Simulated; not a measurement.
Pd V, configuration [Kr] 4d5.75 5d0.25 (fractional occupations, a model configuration). Calculated with a radial shooting solver on a logarithmic mesh with Libxc functionals: scalar-relativistic Kohn-Sham, Wu-Cohen GGA, spin-unpolarised, spherical densities, finite nucleus; Fermi nuclear charge, rms radius 4.5318 fm.

Normalised radial functions P(r) = r R(r), r in bohr:

```
   r/bohr * 3p (the largest magnitude, 1.78, reaches the edge; | marks zero)
  0.00303                             *
 0.004042                             *
 0.005434                             |*
 0.007247                             |*
 0.009744                             |*
    0.013                             | *
  0.01747                             |   *
   0.0233                             |     *
  0.03108                             |       *
  0.04179                             |          *
  0.05574                             |             *
  0.07494                             |              *
  0.09995                             |           *
   0.1344                             |   *
   0.1792                     *       |
    0.241        *                    |
   0.3214  *                          |
   0.4321     *                       |
   0.5763               *             |
   0.7748                       *     |
    1.033                            *|
    1.389                             *
    1.853                             *
    2.491                             *
    3.323                             *
    4.468                             *
    5.959                             *
    8.012                             *
    10.69                             *
```

3p: eigenvalue -578.29 eV, 1 radial node at r = 0.149 bohr, <r> = 0.379 bohr, 90 % of the charge inside 0.570 bohr.

The run behind this took 0.1 s of wall time on one thread (processor not recorded).
